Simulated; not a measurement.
hydrogen selenide (H$_{2}$Se), singlet, geometry from GFN2-xTB; HF/cc-pVTZ.

This input is right and runs as meant.

The input:
Input:
```yaml
crystal:
  periodic: [false, false, false]
  atoms:
    - {symbol: Se, position_ang: [-0.00212195, 0.05573074, -0.00140146]}
    - {symbol: H, position_ang: [-0.99156528, -0.98670710, 0.01758038]}
    - {symbol: H, position_ang: [1.06371165, -0.90813823, 0.03006913]}
basis:
  gaussian:
    orbitals: cc-pVTZ
hamiltonian:
  xc: hf
```

It converges to -2401.04836 Eh.

Edit:
Input:
```diff
   gaussian:
-    orbitals: cc-pVTZ
+    orbital: cc-pVTZ
 hamiltonian:
```

Task: What happens when this is run?

Result: A key is misspelt. The program stops before any SCF cycle: `Error: YAML parse error: error: line 9 column 5: unknown field 'orbital', expected one of orbitals, fitting, final_grid, nuclear_model, ghost_atoms, point_charges, symmetry_tolerance_ang, pivot_positions_ang, initial_orbitals, maximum_overlap, occupation`.

Edit:
```diff
-    - {symbol: H, position_ang: [-0.99156528, -0.98670710, 0.01758038]}
+    - {symbol: H, position_ang: [-0.29895495, -0.25700061, 0.00429309]}
```

Task: What does the program do after this edit?

Result: Two atoms were placed far too close. The run ends without an error, but with the wrong result: -2396.41627 Eh against -2401.04836 Eh for the correct input (4.63 Eh).

Edit:
```diff
   xc: hf
+total_charge: 1
```

Task: What happens when this is run?

Result: The charge was typed as 1. The run ends without an error, but with the wrong result: -2400.72137 Eh against -2401.04836 Eh for the correct input (205.2 kcal/mol). Signs: <S^2> 0.75 in place of 0.00.

Edit:
```diff
 crystal:
-  periodic: [false, false, false]
+  periodic: [true, true, true]
   atoms:
```

Task: What happens when this is run?

Result: periodic was left true beside a Gaussian basis. The program stops before any SCF cycle: `Error: YAML parse error: error: line 2 column 3: crystal: missing field 'lattice' (a structure is typed as 'lattice' and 'atoms', a molecule's as 'atoms' in Å alone, or read from a run's directory, 'checkpoint')`.
